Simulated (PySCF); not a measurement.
## Dipole response of Rn (radon, neutral)

[Rn], closed-shell 1S. All numbers are calculated (PySCF 2.14, scalar relativity by spin-free X2C-1e, in ANO-RCC-VTZP). Coupled (time-dependent) response in atomic units; α is the mean over directions. The basis has no added diffuse functions, which lowers α and C₆.

```
method  mean α (bohr³)  C₆ (like pair)  S(−4)
  PBE0           21.98           277.2  44.81
  TPSS           22.12           281.8  44.86
```

S(−4) is the Cauchy moment in α(ω) = α(0) + S(−4) ω² + …

Reference α: 35 ± 2 bohr³ (recommended; Schwerdtfeger and Nagle, table of static dipole polarizabilities (2023 update)). Published C₆: 408.0 (Gould and Bucko (2016)).

α(iu) at PBE0:

| u (hartree) | α(iu) (bohr³) |
| --- | --- |
| 0 | 21.98 |
| 0.0500 | 21.87 |
| 0.100 | 21.54 |
| 0.200 | 20.34 |
| 0.300 | 18.66 |
| 0.500 | 14.89 |
| 0.750 | 10.90 |
| 1.00 | 8.113 |
| 1.50 | 4.950 |
| 2.00 | 3.367 |
| 3.00 | 1.889 |
| 5.00 | 0.8569 |

Spin-orbit coupling, which splits the p, d and f shells strongly at this Z, is absent.
